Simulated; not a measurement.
Program: an electronic-structure code.

Input file:

```yaml
crystal:
  periodic: [false, false, false]
  atoms:
    - { symbol: C, position_ang: [-0.726503, -0.936262, 1.233298] }
    - { symbol: C, position_ang: [0.62176, -0.661668, 0.58838] }
    - { symbol: F, position_ang: [1.271996, -1.884112, 0.313335] }
    - { symbol: Si, position_ang: [0.529332, 0.28886, -1.073603] }
    - { symbol: "N", position_ang: [-0.260718, 1.830436, -0.82169] }
    - { symbol: H, position_ang: [-1.39017, -1.506064, 0.550304] }
    - { symbol: H, position_ang: [-1.225356, 0.020813, 1.491931] }
    - { symbol: H, position_ang: [-0.60875, -1.525246, 2.16652] }
    - { symbol: H, position_ang: [1.26657, -0.091821, 1.298411] }
    - { symbol: H, position_ang: [1.919181, 0.588397, -1.560054] }
    - { symbol: H, position_ang: [-0.15068, -0.640568, -2.055] }
    - { symbol: H, position_ang: [0.053387, 2.623061, -1.386986] }
    - { symbol: H, position_ang: [-1.279548, 1.859272, -0.730147] }
basis:
  gaussian: { orbitals: def2-SVP }
hamiltonian:
  xc: pbe
  dispersion: d4
neb:
  order_check: false
  images: 5
  f_tol: 0.05
  max_iterations: 8
  initial_path: linear
  final_atoms:
    - { symbol: C, position_ang: [-0.73803405, -0.96981982, 1.19628212] }
    - { symbol: C, position_ang: [0.60137395, -0.73806518, 0.51657166] }
    - { symbol: F, position_ang: [1.16029722, -1.97697685, 0.13527082] }
    - { symbol: Si, position_ang: [0.51129047, 0.33029641, -1.07214469] }
    - { symbol: "N", position_ang: [-0.18096441, 1.89125662, -0.68312509] }
    - { symbol: H, position_ang: [-0.62592771, -1.62655902, 2.08380159] }
    - { symbol: H, position_ang: [-1.46174952, -1.44928964, 0.50495391] }
    - { symbol: H, position_ang: [-1.16331516, -0.00276133, 1.53646321] }
    - { symbol: H, position_ang: [1.30728197, -0.26035755, 1.23634923] }
    - { symbol: H, position_ang: [1.8997248, 0.58850828, -1.58562259] }
    - { symbol: H, position_ang: [-0.25045663, -0.4887408, -2.09091543] }
    - { symbol: H, position_ang: [0.15483429, 2.7024838, -1.20869653] }
    - { symbol: H, position_ang: [-1.19385423, 1.96512308, -0.5544892] }
  relax_end_points: true
```

Run as:

```bash
$ dft run input.yaml --threads 2 --pin off --max-ram 3072MiB --backend cpu --events-out ev --progress --plain --runs-dir out
```

Question: Does this input run?

Answer: The input was rejected before any iteration.

```
Error: invalid value for `basis.gaussian`: such a run doesn't read neb.relax_end_points; remove what it names
```

Time and hardware: the PBE-D4/def2-SVP path search behind this (13 atoms in its input) lasted 0.02 s of wall time on 2 threads of Intel Xeon at 2.8 GHz (Skylake/Cascade Lake). The host was shared, and the program was a development build.
